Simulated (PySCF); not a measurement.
## Electron correlation in Ra⁴²⁺ (radium, charge +42)

[Kr] 4d10, closed-shell 1S. Computed with PySCF 2.14 in an uncontracted even-tempered set (18 s from 4.7 bohr⁻², ratio 2.5; 14 p from 6.1 bohr⁻², ratio 2.5; 9 d from 6.1 bohr⁻², ratio 2.5; 4 f from 31 bohr⁻², ratio 2.7; 3 g from 47 bohr⁻², ratio 2.7), with the spin-free X2C one-electron Hamiltonian (Gaussian nucleus). Frozen: [Ar] 3d10; 18 electrons correlated; the 41 highest virtual orbitals of each spin left out.

```tsv
level	correlation energy (mhartree)
CCSD	-414.68
(T)	-0.84
CCSD(T)	-415.52
```

Diagnostics: T1 = 0.00029, D1 = 0.0005, largest double amplitude 0.008.

Cost of the coupled-cluster step: roughly 19 core-seconds, for 18 correlated electrons.

Iterations:

```
CC2 = 0
CCSD nocc = 9, nmo = 105
frozen orbitals [0, 1, 2, 3, 4, 5, 6, 7, 8, 9, 10, 11, 12, 13, 119, 120, 121, 122, 123, 124, 125, 126, 127, 128, 129, 130, 131, 132, 133, 134, 135, 136, 137, 138, 139, 140, 141, 142, 143, 144, 145, 146, 147, 148, 149, 150, 151, 152, 153, 154, 155, 156, 157, 158, 159]
max_cycle = 100
direct = 0
conv_tol = 1e-08
conv_tol_normt = 1e-06
diis_space = 8
diis_start_cycle = 0
Init t2, MP2 energy = -23893.4845254053  E_corr(MP2) -0.41319299511025
Init E_corr(CCSD) = -0.413192995110251
cycle = 1  E_corr(CCSD) = -0.413840675507969  dE = -0.000647680398  norm(t1,t2) = 0.00226954
cycle = 2  E_corr(CCSD) = -0.414657835684263  dE = -0.000817160176  norm(t1,t2) = 0.00020974
cycle = 3  E_corr(CCSD) = -0.414679926267579  dE = -2.20905833e-05  norm(t1,t2) = 2.17309e-05
cycle = 4  E_corr(CCSD) = -0.414682717696609  dE = -2.79142903e-06  norm(t1,t2) = 1.08753e-06
cycle = 5  E_corr(CCSD) = -0.41468257012313  dE = 1.47573479e-07  norm(t1,t2) = 6.31109e-08
cycle = 6  E_corr(CCSD) = -0.414682569336484  dE = 7.8664586e-10  norm(t1,t2) = 2.53812e-09
CCSD converged
E(CCSD) = -23893.48601497955  E_corr = -0.4146825693364843
CCSD(T) correction = -0.000840179249541358
```

At this charge the one-electron X2C treatment keeps the bare 1/r₁₂, with no two-electron picture change or Breit term. The effect here is smaller than on the frozen 1s shell; and a scalar Hamiltonian misses the large spin-orbit splitting of the p shells, which matters for ns² → np² pairs.
